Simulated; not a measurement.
```xyz
10

C     1.294    0.272   -1.048
Si   -0.043   -0.543   -0.067
O    -0.043   -0.286    1.591
C    -1.202    0.324    1.008
I    -3.069   -0.548    1.592
H     1.027    0.304   -2.107
H     2.227   -0.292   -0.956
H     1.467    1.290   -0.696
H    -0.383   -1.914   -0.500
H    -1.274    1.393    1.182
```

The species carries charge 0 and has multiplicity 1. I: def2 effective core potential.

Problem. List the r2SCAN/def2-TZVPP orbital energies in eV. (Best estimate.)

Solution. The program gave: Occupied: -1791.87, -516.30, -275.41, -273.45, -184.19, -142.29, -130.34, -130.03, -130.02, -97.20, -97.14, -97.10, -50.10, -50.01, -50.00, -49.75, -49.75, -27.43, -19.01, -18.53, -15.73, -13.59, -11.89, -11.41, -11.05, -10.63, -10.00, -8.87, -7.62, -7.07, -6.40, -5.93. Lowest empty: -1.57, -0.72, 0.54, 0.79, 1.81, 1.90, 2.39, 2.56.
